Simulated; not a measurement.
# Nudged elastic band run: H$_{4}$OSSi$_{2}$

input.yaml

```yaml
crystal:
  periodic: [false, false, false]
  atoms:
    - { symbol: Si, position_ang: [-0.448715, 1.273459, -0.162223] }
    - { symbol: O, position_ang: [-0.376043, -0.249678, 0.560634] }
    - { symbol: Si, position_ang: [0.469305, -1.630666, 0.327822] }
    - { symbol: S, position_ang: [1.812854, -1.942736, -1.038162] }
    - { symbol: H, position_ang: [-0.850076, 1.129925, -1.5893] }
    - { symbol: H, position_ang: [-1.474402, 2.045512, 0.588841] }
    - { symbol: H, position_ang: [0.879883, 1.938558, -0.058612] }
    - { symbol: H, position_ang: [-0.012806, -2.564374, 1.37101] }
basis:
  gaussian: { orbitals: def2-SVP }
hamiltonian:
  xc: pbe0
  dispersion: d4
neb:
  order_check: false
  images: 5
  f_tol: 0.05
  max_iterations: 60
  final_atoms:
    - { symbol: Si, position_ang: [-0.49321389, 1.22628827, -0.3179308] }
    - { symbol: O, position_ang: [-0.56142824, -0.44366631, -0.08300868] }
    - { symbol: Si, position_ang: [0.48241231, -1.61691028, 0.3742214] }
    - { symbol: S, position_ang: [2.35103972, -1.37673993, 0.84311788] }
    - { symbol: H, position_ang: [-1.85057074, 1.64222046, -0.7599721] }
    - { symbol: H, position_ang: [-0.13763551, 1.89692704, 0.96340608] }
    - { symbol: H, position_ang: [0.51401995, 1.5425048, -1.36851438] }
    - { symbol: H, position_ang: [-0.30462359, -2.87062404, 0.34869061] }
  initial_path:
    images:
      - { positions_ang: [[-0.448715, 1.273459, -0.162223], [-0.376043, -0.249678, 0.560634], [0.469305, -1.630666, 0.327822], [1.812854, -1.942736, -1.038162], [-0.850076, 1.129925, -1.5893], [-1.474402, 2.045512, 0.588841], [0.879883, 1.938558, -0.058612], [-0.012806, -2.564374, 1.37101]] }
      - { positions_ang: [[-0.46671051, 1.27980401, -0.18828829], [-0.35076267, -0.2584809, 0.42810852], [0.48869131, -1.63425565, 0.32625949], [2.01824083, -1.91433066, -0.74950735], [-1.0841021, 1.19616287, -1.47666891], [-1.28262169, 1.99467432, 0.73534637], [0.8493618, 1.8802099, -0.2813211], [-0.17209697, -2.54378388, 1.20608127]] }
      - { positions_ang: [[-0.48470602, 1.28614901, -0.21435357], [-0.32548234, -0.2672838, 0.29558303], [0.50807762, -1.6378453, 0.32469699], [2.22362766, -1.88592533, -0.46085271], [-1.3181282, 1.26240074, -1.36403782], [-1.09084138, 1.94383665, 0.88185174], [0.81884061, 1.82186179, -0.50403019], [-0.33138794, -2.52319375, 1.04115254]] }
      - { positions_ang: [[-0.50270153, 1.29249402, -0.24041886], [-0.30020201, -0.2760867, 0.16305755], [0.52746392, -1.64143495, 0.32313448], [2.42901449, -1.85751999, -0.17219806], [-1.5521543, 1.3286386, -1.25140673], [-0.89906108, 1.89299897, 1.0283571], [0.78831941, 1.76351369, -0.72673929], [-0.49067891, -2.50260363, 0.87622381]] }
      - { positions_ang: [[-0.49953898, 1.27042543, -0.26625618], [-0.38727742, -0.33194657, 0.08103547], [0.51244672, -1.63326006, 0.34016345], [2.4030229, -1.69725997, 0.16624058], [-1.65162645, 1.43316589, -1.08759519], [-0.64525255, 1.89430833, 1.00670676], [0.69688626, 1.68984406, -0.94066432], [-0.42866047, -2.6252771, 0.70037941]] }
      - { positions_ang: [[-0.49637644, 1.24835685, -0.29209349], [-0.47435283, -0.38780644, -0.0009866], [0.49742952, -1.62508517, 0.35719243], [2.37703131, -1.53699995, 0.50467923], [-1.75109859, 1.53769317, -0.92378365], [-0.39144403, 1.89561769, 0.98505642], [0.6054531, 1.61617443, -1.15458935], [-0.36664203, -2.74795057, 0.52453501]] }
      - { positions_ang: [[-0.49321389, 1.22628827, -0.3179308], [-0.56142824, -0.44366631, -0.08300868], [0.48241231, -1.61691028, 0.3742214], [2.35103972, -1.37673993, 0.84311788], [-1.85057074, 1.64222046, -0.7599721], [-0.13763551, 1.89692704, 0.96340608], [0.51401995, 1.5425048, -1.36851438], [-0.30462359, -2.87062404, 0.34869061]] }
```

Launched with:

```bash
$ dft run input.yaml --threads 1 --pin off --max-ram 2048MiB --backend cpu --events-out ev --progress --plain --runs-dir out
```

Output, in part (warnings, iteration lines, the closing report on the highest movable image, with atoms numbered from 0):

```
NEB end point (image 0): max|allowed force component| = 5.515e-3 eV/Å (the criterion of neb.relax_end_points is 1.000e-2)
NEB end point (image 6): max|allowed force component| = 1.429e-2 eV/Å (the criterion of neb.relax_end_points is 1.000e-2)
NEB iter   1: max|band force component| = 2.010e0 eV/Å  barrier→ = 0.2893 eV  barrier← = 0.2894 eV  Δτ_max = 0.1490 Å  (161 SCF iters)
NEB iter   2: max|band force component| = 8.423e-1 eV/Å  barrier→ = 0.0457 eV  barrier← = 0.0457 eV  Δτ_max = 0.0364 Å  (126 SCF iters)
NEB iter   3: max|band force component| = 2.254e-1 eV/Å  barrier→ = 0.0299 eV  barrier← = 0.0299 eV  CI = image 3  Δτ_max = 0.0109 Å  (127 SCF iters)
NEB iter   4: max|band force component| = 9.586e-2 eV/Å  barrier→ = 0.0274 eV  barrier← = 0.0275 eV  CI = image 3  Δτ_max = 0.0254 Å  (125 SCF iters)
NEB iter   5: max|band force component| = 1.070e-1 eV/Å  barrier→ = 0.0250 eV  barrier← = 0.0250 eV  CI = image 3  Δτ_max = 0.0128 Å  (124 SCF iters)
NEB iter   6: max|band force component| = 1.079e-1 eV/Å  barrier→ = 0.0235 eV  barrier← = 0.0236 eV  CI = image 3  Δτ_max = 0.0128 Å  (124 SCF iters)
NEB iter   7: max|band force component| = 9.104e-2 eV/Å  barrier→ = 0.0223 eV  barrier← = 0.0223 eV  CI = image 3  Δτ_max = 0.0256 Å  (124 SCF iters)
NEB iter   8: max|band force component| = 5.629e-2 eV/Å  barrier→ = 0.0200 eV  barrier← = 0.0200 eV  CI = image 3  Δτ_max = 0.0512 Å  (121 SCF iters)
NEB iter   9: max|band force component| = 5.977e-2 eV/Å  barrier→ = 0.0163 eV  barrier← = 0.0163 eV  CI = image 3  Δτ_max = 0.0684 Å  (120 SCF iters)
NEB iter  10: max|band force component| = 4.405e-2 eV/Å  barrier→ = 0.0132 eV  barrier← = 0.0132 eV  CI = image 3  Δτ_max = 0.0407 Å  (115 SCF iters)
NEB iter  11: max|band force component| = 5.086e-2 eV/Å  barrier→ = 0.0121 eV  barrier← = 0.0121 eV  CI = image 3  Δτ_max = 0.0261 Å  (24 SCF iters)
NEB iter  12: max|band force component| = 6.005e-2 eV/Å  barrier→ = 0.0120 eV  barrier← = 0.0120 eV  CI = image 3  Δτ_max = 0.0130 Å  (119 SCF iters)
NEB iter  13: max|band force component| = 1.505e-2 eV/Å  barrier→ = 0.0117 eV  barrier← = 0.0117 eV  CI = image 3  Δτ_max = 0.0000 Å  (239 SCF iters)
Total energy: -28682.53040813 eV, -1054.0635507815 hartree
Atom 0 at    -0.497335     1.269137    -0.219111 Å, force    -0.000096     0.015058     0.014962 eV/Å
Atom 1 at    -0.499462    -0.348784     0.247768 Å, force     0.001916    -0.009257    -0.003217 eV/Å
Atom 2 at     0.499165    -1.641255     0.325014 Å, force    -0.001262    -0.002438    -0.005341 eV/Å
Atom 3 at     2.366907    -1.716742    -0.197725 Å, force     0.000615     0.000003     0.001665 eV/Å
Atom 4 at    -1.516119     1.432199    -1.292412 Å, force     0.006852    -0.002480    -0.003465 eV/Å
Atom 5 at    -0.872435     2.081746     0.970461 Å, force    -0.003124     0.000521     0.001124 eV/Å
Atom 6 at     0.853754     1.658022    -0.709972 Å, force    -0.004619    -0.002569    -0.008855 eV/Å
Atom 7 at    -0.334475    -2.734321     0.875986 Å, force    -0.000282     0.001162     0.003127 eV/Å
Dipole moment:    -0.504651     0.205842     0.086505 e Å
```

The forces met the threshold. The band force fell under the threshold earlier too, but the program's further tests of the path sent the band on. A vibrational analysis at the climbing image gives one clearly imaginary mode, 41i cm⁻¹: a first-order saddle point.

Final band (atoms are numbered from 1 in the order of the input):

| image | path coordinate (Å) | energy (kcal/mol) | dihedral H7–Si1–O2–Si3 (°) |
| --- | --- | --- | --- |
| 0 | 0.00 | 0.0 | -61 |
| 1 | 0.60 | 0.1 | -41 |
| 2 | 1.21 | 0.2 | -20 |
| 3 | 1.81 | 0.3 | -1 |
| 4 | 2.42 | 0.2 | 18 |
| 5 | 3.02 | 0.1 | 39 |
| 6 | 3.63 | 0.0 | 60 |

Time of the run: 3.4 min on 1 CPU thread of a shared host.
